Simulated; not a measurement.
Reactions of `OC[O][SnH3]`.

Gas-phase electronic energies from the program, PBE0-D4/def2-TZVP geometries. CCSD(T)/CBS is the MP2 limit (def2-TZVPP, def2-QZVPP) plus CCSD(T) − MP2 in def2-TZVPP, frozen cores. This one scheme is used for every species. DFT in def2-TZVPP. Elements past krypton have def2 core potentials. For Sn outer-core shells are correlated without core-valence functions, which leaves a few kJ/mol of doubt a bond. One conformer a species, not always the lowest.

```json
{"reaction": "`OC[O][SnH3]` → `O[CH2][SnH2][OH]`", "r2SCAN-D4 (kcal/mol)": "-3.9"}
{"reaction": "`OC[O][SnH3]` + `C#CNC` → `C#C[NH][SnH3]` + `COCO`", "r2SCAN-D4 (kcal/mol)": "3.5"}
{"reaction": "`OC[O][SnH3]` + `C[SiH](Cl)[SiH2]O` → `C[SiH](Cl)[SnH3]` + `OCO[SiH2]O`", "r2SCAN-D4 (kcal/mol)": "-31.7"}
{"reaction": "`OC[O][SnH3]` + `CBO` → `CBOCO` + `[OH][SnH3]`", "r2SCAN-D4 (kcal/mol)": "-0.6"}
{"reaction": "`OC[O][SnH3]` + H₂S → `SC[O][SnH3]` + H₂O", "r2SCAN-D4 (kcal/mol)": "-5.8"}
{"reaction": "`OC[O][SnH3]` + `N=C(O)CCO` → `N=C(O)[CH2][SnH3]` + `OCOCO`", "r2SCAN-D4 (kcal/mol)": "8.2"}
{"reaction": "`OC[O][SnH3]` + `[CH3][Al]([CH3])[BH][SiH3]` → `[CH3][Al]([CH3])[SnH3]` + `OCOB[SiH3]`", "r2SCAN-D4 (kcal/mol)": "-47.0"}
{"reaction": "`OC[O][SnH3]` + `CC=N` → `N=C[CH2][SnH3]` + `OCO`", "r2SCAN-D4 (kcal/mol)": "4.8"}
{"reaction": "`OC[O][SnH3]` + `N#C[SiH2]Cl` → `Cl[SiH2][SnH3]` + `N#COCO`", "r2SCAN-D4 (kcal/mol)": "20.3"}
{"reaction": "`OC[O][SnH3]` + H–F → `FC[O][SnH3]` + H₂O", "r2SCAN-D4 (kcal/mol)": "-5.6"}
```

(1) Give the CCSD(T)/CBS values in the same order. (Best estimate.)

Largest T1 diagnostic: 0.014, for `OCOB[SiH3]`.

## Answers

(1) The calculation gave: -6.6, 3.7, -32.3, -0.7, -7.0, 8.7, -46.4, 4.3, 26.2, -4.0 kcal/mol.

Wall-clock times of runs on species here (2 to 15 atoms): PBE0-D4/def2-TZVPP single point (28 runs), 0.15 to 4.7 s each on 2 to 4 threads; CCSD(T)/def2-TZVPP single point (28 runs), 0.25 s to 6.6 min each on 2 to 4 threads, plus one NVIDIA H100 GPU for one of the runs. They ran on various AMD EPYC, Arm Neoverse and Intel Xeon processors (where recorded). Some hosts and some GPUs were shared, and the program was a development build.
